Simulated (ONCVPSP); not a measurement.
**PBE ONCV dataset for Sr, scalar-relativistic all-electron reference.**

Input for ONCVPSP 4.0.1:

```
# ATOM AND REFERENCE CONFIGURATION
# atsym  z   nc   nv     iexc    psfile
  Sr 38.00    8    1        4      upf
#
#   n    l    f
    1    0    2.00
    2    0    2.00
    2    1    6.00
    3    0    2.00
    3    1    6.00
    3    2   10.00
    4    0    2.00
    4    1    6.00
    5    0    2.00
#
# PSEUDOPOTENTIAL AND OPTIMIZATION
# lmax
    2
#
#   l,   rc,      ep,       ncon, nbas, qcut
    0    3.50    0.00    3    7    2.20
    1    3.75    0.04    4    8    2.40
    2    3.80    0.36    3    7    2.20
#
# LOCAL POTENTIAL
# lloc, lpopt,  rc(5),   dvloc0
    4    2    3.05    0.00
#
# VANDERBILT-KLEINMAN-BYLANDER PROJECTORs
# l, nproj, debl
    0    2    3.80
    1    3    1.70
    2    2    3.50
#
# MODEL CORE CHARGE
# icmod, fcfact, rcfact
    3    1.75    1.10
#
# LOG DERIVATIVE ANALYSIS
# epsh1, epsh2, depsh
   -2.00    5.00    0.02
#
# OUTPUT GRID
# rlmax, drl
    6.00    0.01
#
# TEST CONFIGURATIONS
# ncnf
    4
# nvcnf
#   n    l    f
    1
    5    0    1.00
#
    1
    5    0    1.50
#
    2
    5    0    1.00
    5    1    1.00
#
    2
    5    0    0.00
    5    1    2.00
#
```

Command:

```bash
oncvpsp.x < Sr.dat > Sr.out
```

Resulting log (shortened: citation, most of the input echo, consistency checks and plot data are left out):

```
ONCVPSP  (Optimized Norm-Conservinng Vanderbilt PSeudopotential)
scalar-relativistic version 4.0.1

#   n    l    f        energy (Ha)
    1    0    2.00    -5.8568928E+02
    2    0    2.00    -7.9306058E+01
    2    1    6.00    -7.0466507E+01
    3    0    2.00    -1.2266173E+01
    3    1    6.00    -9.4134686E+00
    3    2   10.00    -4.7044724E+00
    4    0    2.00    -1.5030625E+00
    4    1    6.00    -8.3869822E-01
    5    0    2.00    -1.2958662E-01

Reference configufation results
  iterations    20
  all-electron total energy (Ha)   -3.17949285D+03

Begin loop to  construct optimized pseudo wave functions
and semi-local pseudopoentials for all angular momenta

   Wellstate for l =  0  n =  9
     eigenvalue =   3.6704
     asymptotic potential =   4.1704
     half-point radius =  5.7021

Calculating optimized projector #   1

 for l=   0

    Fraction of norm inside rc  0.323341
    Optimizing pswf for qcut=   2.20 a_B^-1,  ecut=   2.43 Ha
    Residual kinetic energy error=  2.21D-05 Ha

    Energy error per electron        Cutoff
         Ha          eV             Ha
         0.01000     0.27211        0.79
         0.00100     0.02721        1.48
         0.00010     0.00272        2.16
         0.00001     0.00027        3.58

Calculating optimized projector #   2

 for l=   0

    Fraction of norm inside rc  0.171337
    Optimizing pswf for qcut=   2.20 a_B^-1,  ecut=   2.43 Ha
    Residual kinetic energy error=  3.50D-01 Ha

    Energy error per electron        Cutoff
         Ha          eV             Ha
         0.01000     0.27211       13.63
         0.00100     0.02721       24.28
         0.00010     0.00272       52.33

WARNING wellstate: moderately localized bound state found for n= 5 l=  1
WARNING scattering state with energy  0.05000000
WARNING will be used for the first projector

   Wellstate for l =  1  n =  6
     eigenvalue =   0.0500
     asymptotic potential =   0.5500
     half-point radius = 25.6047

   Wellstate for l =  1  n =  8
     eigenvalue =   1.7500
     asymptotic potential =   2.2500
     half-point radius =  6.9979

   Wellstate for l =  1  n =  9
     eigenvalue =   3.4500
     asymptotic potential =   3.9500
     half-point radius =  6.0819

Calculating optimized projector #   1

 for l=   1

    Fraction of norm inside rc  0.077332
    Optimizing pswf for qcut=   2.40 a_B^-1,  ecut=   2.87 Ha
    Residual kinetic energy error=  5.93D-06 Ha

    Energy error per electron        Cutoff
         Ha          eV             Ha
         0.01000     0.27211        0.27
         0.00100     0.02721        0.75
         0.00010     0.00272        1.55
         0.00001     0.00027        2.57

Calculating optimized projector #   2

 for l=   1

    Fraction of norm inside rc  0.201893
    Optimizing pswf for qcut=   2.40 a_B^-1,  ecut=   2.87 Ha
    Residual kinetic energy error=  3.41D-02 Ha

    Energy error per electron        Cutoff
         Ha          eV             Ha
         0.01000     0.27211        3.63
         0.00100     0.02721        5.86
         0.00010     0.00272       14.43
         0.00001     0.00027       17.30

Calculating optimized projector #   3

 for l=   1

    Fraction of norm inside rc  0.188385
    Optimizing pswf for qcut=   2.40 a_B^-1,  ecut=   2.87 Ha
    Residual kinetic energy error=  2.73D-01 Ha

    Energy error per electron        Cutoff
         Ha          eV             Ha
         0.01000     0.27211        7.59
         0.00100     0.02721       21.37
         0.00010     0.00272       26.13
         0.00001     0.00027       34.20

WARNING wellstate: localized bound state found for n= 4 l= 2
WARNING this state with energy -0.04709153
WARNING will be used for the first projector

   Wellstate for l =  2  n =  9
     eigenvalue =   3.4529
     asymptotic potential =   3.9529
     half-point radius =  6.4241

Calculating optimized projector #   1

 for l=   2

    Fraction of norm inside rc  0.639145
    Optimizing pswf for qcut=   2.20 a_B^-1,  ecut=   2.43 Ha
    Residual kinetic energy error=  1.24D-02 Ha

    Energy error per electron        Cutoff
         Ha          eV             Ha
         0.01000     0.27211        2.71
         0.00100     0.02721       11.75
         0.00010     0.00272       21.30
         0.00001     0.00027       44.93

Calculating optimized projector #   2

 for l=   2

    Fraction of norm inside rc  0.205756
    Optimizing pswf for qcut=   2.20 a_B^-1,  ecut=   2.43 Ha
    Residual kinetic energy error=  9.11D-01 Ha

    Energy error per electron        Cutoff
         Ha          eV             Ha
         0.01000     0.27211        6.19
         0.00100     0.02721       10.20
         0.00010     0.00272       16.45
         0.00001     0.00027       25.41

Construct Vanderbilt / Kleinmman-Bylander projectors

B matrix Hermiticity error, ll=   0
   1   2   -4.9067E-05

  Orthonormal projector coefficients  3.3462E+00  6.1846E-01

B matrix Hermiticity error, ll=   1
   1   2   -1.7237E-05
   1   3    2.0230E-05
   2   3    7.1824E-05

  Orthonormal projector coefficients  2.3353E+00  1.0053E+00  2.2411E-01

B matrix Hermiticity error, ll=   2
   1   2    9.3862E-05

  Orthonormal projector coefficients  1.3720E+00 -7.1551E-01

Model core correction analysis
  based on d2Exc/dn_idn_j

d2excae - all-electron derivatives

   -2.721334D-02

d2excps - pseudofunction derivatives with no core correction

   -3.062499D-02

rms 2nd derivative error    3.411651E-03

rmatch, rhocmatch    2.8882    0.0551

Teter function model core charge with specified parameters

d2excps - pseudofunction derivatives with core correction

   -2.933868D-02

rms 2nd derivative error    2.125343E-03

Pseudoatom total energy   -0.608099

Diagnostic tests using Vanderbilt-Kleinman-Bylander pseudopotentials
  1 or more projectors used as specified by nproj input data

   l    rcore       rmatch      e in        delta e   norm test  slope test

   0   3.5185857   3.6254176  -0.1295866   0.0000027   1.0000087   0.9994310
   0   3.5185857   3.6254176   3.6704134  -0.0006950   1.0012969   1.0012969

   1   3.7579061   3.8720042   0.0500000   0.0000004   1.0000211   1.0000211
   1   3.7579061   3.8720042   1.7500000   0.0000151   1.0001028   1.0001028
   1   3.7579061   3.8720042   3.4500000   0.0000162   1.0001402   1.0001402

   2   3.8031362   3.9186077  -0.0470915  -0.0000838   0.9998070   0.9980022
run_diag: lschvkbbe ERROR   2   6   2  60  3.45290848E+00  3.84819932E+00
   2   3.8031362   3.9186077   3.4529085   0.3952908   0.2505050   6.8741510

 Testing for bound ghosts
   n   l    E NL Schr. Eq   E Basis Diag.   E Cutoff

   1   0       -0.129584       -0.128452     15.05

   2   1       -0.047297       -0.042228     27.84

   3   2       -0.047175       -0.046124     17.82

 Testing for highly-localized positive-energy ghosts
       l    <radius>/rc     E Basis Diag.   E Cutoff

       0        0.414980        3.526737     15.05  WARNING - GHOST(+)

       1        0.765698        4.258688     27.84  WARNING - GHOST(+)

       2        0.900537        3.852809     17.82  WARNING - GHOST(+)

Test configuration 0

   n   l     f        eae           eps        diff
   1   0  2.0000 -585.68928267
   2   0  2.0000  -79.30605834
   2   1  6.0000  -70.46650741
   3   0  2.0000  -12.26617313
   3   1  6.0000   -9.41346860
   3   2 10.0000   -4.70447241
   4   0  2.0000   -1.50306254
   4   1  6.0000   -0.83869822
   5   0  2.0000   -0.12958662   -0.12958389    2.73D-06

    Total energies and differences
      AE_ref= -3.17949285D+03  AE_tst= -3.17949285D+03  dif=  0.00D+00
      PS_ref= -6.08099039D-01  PS_tst= -6.08099039D-01  dif= -1.11D-16
      PSP excitation error=  1.11D-16

Test configuration 1

   n   l     f        eae           eps        diff
   1   0  2.0000 -585.92572356
   2   0  2.0000  -79.54203432
   2   1  6.0000  -70.70250960
   3   0  2.0000  -12.50169746
   3   1  6.0000   -9.64896397
   3   2 10.0000   -4.93992021
   4   0  2.0000   -1.73573789
   4   1  6.0000   -1.06992142
   5   0  1.0000   -0.30679261   -0.30581584    9.77D-04

    Total energies and differences
      AE_ref= -3.17949285D+03  AE_tst= -3.17927657D+03  dif=  2.16D-01
      PS_ref= -6.08099039D-01  PS_tst= -3.91930689D-01  dif=  2.16D-01
      PSP excitation error=  1.13D-04

Test configuration 2

   n   l     f        eae           eps        diff
   1   0  2.0000 -585.80116947
   2   0  2.0000  -79.41776390
   2   1  6.0000  -70.57822329
   3   0  2.0000  -12.37770295
   3   1  6.0000   -9.52498716
   3   2 10.0000   -4.81597225
   4   0  2.0000   -1.61349421
   4   1  6.0000   -0.94857998
   5   0  1.5000   -0.21536477   -0.21538967   -2.49D-05

    Total energies and differences
      AE_ref= -3.17949285D+03  AE_tst= -3.17940689D+03  dif=  8.60D-02
      PS_ref= -6.08099039D-01  PS_tst= -5.22114099D-01  dif=  8.60D-02
      PSP excitation error= -2.28D-05

Test configuration 3

   n   l     f        eae           eps        diff
   1   0  2.0000 -585.73898845
   2   0  2.0000  -79.35576002
   2   1  6.0000  -70.51616158
   3   0  2.0000  -12.31586684
   3   1  6.0000   -9.46313869
   3   2 10.0000   -4.75411860
   4   0  2.0000   -1.55170364
   4   1  6.0000   -0.88632070
   5   0  1.0000   -0.15363416   -0.15306042    5.74D-04
   5   1  1.0000   -0.06708631   -0.06715235   -6.60D-05

    Total energies and differences
      AE_ref= -3.17949285D+03  AE_tst= -3.17940836D+03  dif=  8.45D-02
      PS_ref= -6.08099039D-01  PS_tst= -5.23915193D-01  dif=  8.42D-02
      PSP excitation error=  3.12D-04

Test configuration 4

psatom: WARNING lschvkbb convergence error n,l,iter=   2   1   3
ea(ii),et,emin,emax -3.876028E-01 -3.488425E-01 -3.488425E-01 -3.488425E-01
run_config: WARNING for fully non-local PS atom, stg. 2
 WARNING no output for configuration 5
```

The run took about 7.5 s on one core of a shared server CPU.
